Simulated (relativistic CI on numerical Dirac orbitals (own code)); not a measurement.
# Slater and spin-orbit integrals, Ts XLIII

Method of calculation: Dirac-Coulomb-Breit CI, orbitals from a KLI potential per configuration, model QED (radiative potential, 1s self-energy scaled to tabulated hydrogen-like ionisation energies up to Z = 110 and extrapolated), unscaled Slater integrals (own radial code, finite nucleus).

Slater integrals F^k, G^k are unscaled and averaged over j, outside the closed core [Kr] 4d10; ζ comes from projecting the Hamiltonian with its Breit term on Σ l·s of the shell.

- 4f14.5s2.5p6.5d7: F^2(5d,5d) = 210890, F^4(5d,5d) = 146240, ζ(5d) = 162730 cm⁻¹; <r>(5d) = 0.4882, <r^2>(5d) = 0.2686 (bohr units).
- 4f14.5s2.5p6.5d6.5f: F^2(5d,5d) = 210900, F^4(5d,5d) = 146240, ζ(5d) = 162970, F^2(5d,5f) = 204010, F^4(5d,5f) = 140060, G^1(5d,5f) = 249660, G^3(5d,5f) = 162110, G^5(5d,5f) = 119350, ζ(5f) = 31325 cm⁻¹; <r>(5d) = 0.4882, <r^2>(5d) = 0.2685, <r>(5f) = 0.5071, <r^2>(5f) = 0.2918 (bohr units).
- 4f14.5s2.5p5.5d8: ζ(5p) = 1.7892e+06, F^2(5d,5d) = 210970, F^4(5d,5d) = 146290, F^2(5p,5d) = 216220, G^1(5p,5d) = 260560, G^3(5p,5d) = 167300, ζ(5d) = 163400 cm⁻¹; <r>(5p) = 0.4473, <r^2>(5p) = 0.2254, <r>(5d) = 0.488, <r^2>(5d) = 0.2683 (bohr units).

**Question.** Give the Racah parameters of the d shell in 4f14.5s2.5p6.5d7.

**Answer.** B = F²/49 − 5F⁴/441 = 2646 cm⁻¹ and C = 35F⁴/441 = 11606 cm⁻¹.

Averages of the first 10 configurations, taken without configuration mixing, which lowers the lowest level and can move excited configurations by several eV; other configurations of the list can lie among them:

```csv
Configuration,Parity,States,Average energy above the lowest level (eV)
4f14.5s2.5p6.5d7,even,120,64.9
4f14.5s2.5p6.5d6.5f,odd,2940,324.4
4f14.5s2.5p5.5d8,odd,270,402.9
4f14.5s2.5p4.5d9,even,150,744.0
4f14.5s2.5p6.5d6.5g,even,3780,569.9
4f14.5s2.5p6.5d6.6s,even,420,382.2
4f14.5s.5p6.5d8,even,90,755.1
4f14.5s2.5p6.5d5.5f.6s,odd,7056,643.1
4f14.5s2.5p6.5d5.6s2,even,252,704.0
4f14.5s2.5p6.5d6.6p,odd,1260,539.4
```

Run time: the run behind this needed 4.1 s (wall time) on one thread (processor not recorded).
